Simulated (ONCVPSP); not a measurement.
**Logarithmic derivatives: Er, ONCV**

* Element: Er
* Generator: ONCVPSP 4.0.1
* Type: optimised norm-conserving Vanderbilt (ONCV)
* Functional: PBEsol
* Relativity: fully relativistic
* Frozen core: [Kr] 4d10
* Valence charge: 22
* Reference configuration: 4f12 5s2 5p6 6s2
* Partial waves: 5s+6s: rc 2.00 bohr, ncon 5, nbas 9, qcut 6.9 1/bohr, 2 projectors; 5p: rc 1.90 bohr, ncon 4, nbas 7, qcut 6.8 1/bohr, 3 projectors, debl 1 Ha; d scattering state at 0.12 Ha: rc 1.90 bohr, ncon 4, nbas 8, qcut 5.6 1/bohr, 3 projectors, debl 1.5 Ha; 4f: rc 0.70 bohr, ncon 3, nbas 8, qcut 26.2 1/bohr, 1 projector
* Local potential: polynomial inside 0.70 bohr (lpopt 5, dvloc0 6 Ha)
* Core correction: Teter function, fcfact 2.75, rcfact 1.05

Open shells are filled in proportion to 2j + 1.

In the d channel the program set the typed energies aside and used 0.050, 1.550, 3.050 Ha (j = l + 1/2; the other j can differ).

The phase is arctan(r·R′/R) of the radial function R(r), unwrapped; energies in Ha, scanned from -3 to 5 Ha. A pole is an energy at which the radial function vanishes at the test radius. The pseudo phase is shifted by a multiple of π to meet the all-electron one at the reference energy, and phase errors are pseudo minus all-electron; the curves can meet again beyond the range given. Levels narrower than the energy grid can be missing from the lists of poles.

Q: For each channel, where are the poles, and over which energies does the pseudopotential scatter like the atom?

A:

| channel | radius (bohr) | reference energy (Ha) | poles, all-electron | poles, pseudo | unbroken range about the reference energy with phases within 0.05 rad | phase error 1 Ha above the reference energy (rad) |
| --- | --- | --- | --- | --- | --- | --- |
| s | 2.03 | -0.14 | -1.60, 4.73 | -1.60, 4.65 | the whole range | -0.001 |
| p3/2 | 1.93 | -0.91 | -0.08 | -0.08 | the whole range | -0.000 |
| p1/2 | 1.93 | -1.11 | -0.46 | -0.46 | below 2.9 | +0.000 |
| d5/2 | 1.93 | 0.05 | 1.80 | 1.80 | the whole range | -0.000 |
| d3/2 | 1.93 | 0.05 | 1.71 | 1.71 | the whole range | +0.000 |
| f7/2 | 0.71 | -0.10 | none | none | the whole range | +0.001 |
| f5/2 | 0.71 | -0.14 | none | none | the whole range | +0.001 |

Note: ghosts flagged at negative energy: s at -516.1 eV; GHOST(+) flagged for p3/2 at 23.3 eV, p1/2 at 80.6 eV, d5/2 at 220.7 eV, d3/2 at 253.7 eV. A true bound ghost makes a file unfit for plane-wave use.

Phases in the f5/2 channel:

```tsv
E (Ha)	all-electron	pseudo
-2.98	-0.102	-0.090
-2.76	-0.189	-0.179
-2.54	-0.277	-0.268
-2.32	-0.363	-0.356
-2.10	-0.448	-0.442
-1.88	-0.529	-0.525
-1.66	-0.607	-0.604
-1.44	-0.680	-0.678
-1.22	-0.749	-0.747
-1.00	-0.812	-0.811
-0.78	-0.871	-0.870
-0.56	-0.925	-0.925
-0.34	-0.975	-0.975
-0.12	-1.021	-1.021
0.10	-1.063	-1.063
0.32	-1.102	-1.102
0.54	-1.138	-1.137
0.76	-1.171	-1.171
0.98	-1.202	-1.201
1.20	-1.231	-1.229
1.42	-1.257	-1.255
1.64	-1.282	-1.280
1.86	-1.305	-1.302
2.08	-1.327	-1.323
2.30	-1.347	-1.343
2.52	-1.366	-1.362
2.74	-1.384	-1.379
2.96	-1.401	-1.396
3.18	-1.418	-1.411
3.40	-1.433	-1.426
3.62	-1.448	-1.440
3.84	-1.462	-1.454
4.06	-1.475	-1.466
4.28	-1.488	-1.478
4.50	-1.500	-1.490
4.72	-1.512	-1.501
4.94	-1.524	-1.512
```

The ONCVPSP run behind this took 11 s (wall time) on one thread (processor not recorded).
